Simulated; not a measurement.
Radius at which the density falls to 0.001 e/bohr^3 (bohr) across the periodic table, neutral atoms in their NIST ground configurations, period by period with the f blocks last; some elements are not shown. All-electron calculation, Dirac Kohn-Sham, PBEsol, spin-unpolarised, spherical densities, finite nucleus; open shells fill j = l - 1/2 first; Fermi nuclear charge, rms radius of each element as measured or else 0.836 A^(1/3) + 0.57 fm. Program: a radial shooting solver on a logarithmic mesh with Libxc functionals.

He 2.56
Li 4.18  Be 4.14  B 3.91  C 3.68  N 3.47  O 3.28  F 3.12  Ne 2.98
Mg 4.53  Al 4.55  Si 4.44  P 4.26  S 4.08  Cl 3.90  Ar 3.74
K 4.39  Ca 5.09  Sc 4.97  Ti 4.84  V 4.73  Cr 4.49  Mn 4.54  Fe 4.45  Co 4.37  Ni 4.30  Cu 4.09  Zn 4.18  Ga 4.40  Ge 4.44  As 4.38  Se 4.27  Br 4.15  Kr 4.03
Rb 4.51  Sr 5.27  Zr 5.08  Nb 4.82  Mo 4.70  Tc 4.74  Ru 4.50  Rh 4.41  Pd 4.07  Ag 4.25  Cd 4.37  In 4.61  Sn 4.68  Sb 4.67  Te 4.60  I 4.51  Xe 4.40
Cs 4.72  Ba 5.52  Lu 5.05  Hf 4.97  Ta 4.88  W 4.78  Re 4.69  Os 4.60  Ir 4.52  Pt 4.35  Au 4.27  Hg 4.30  Tl 4.51  Pb 4.61  Bi 4.69  Po 4.69  At 4.64  Rn 4.57
Fr 4.91  Ra 5.52  Lr 5.21  Rf 4.95  Db 4.87  Sg 4.78  Bh 4.70  Hs 4.62
La 5.48  Ce 5.44  Pr 5.40  Nd 5.36  Pm 5.32  Sm 5.29  Eu 5.25  Gd 5.23  Tb 5.19  Dy 5.16  Ho 5.13  Er 5.10  Tm 5.08  Yb 5.05
Ac 5.54  Th 5.45  Pa 5.41  U 5.36  Np 5.32  Pu 5.24  Am 5.20  Cm 5.20  Bk 5.12  Cf 5.08  Es 5.05  Fm 5.01  Md 4.98  No 4.95

Cost: 105 timed runs behind this needed 0.04 to 5.2 s of wall time each (median 0.19 s), on one thread (processor not recorded).
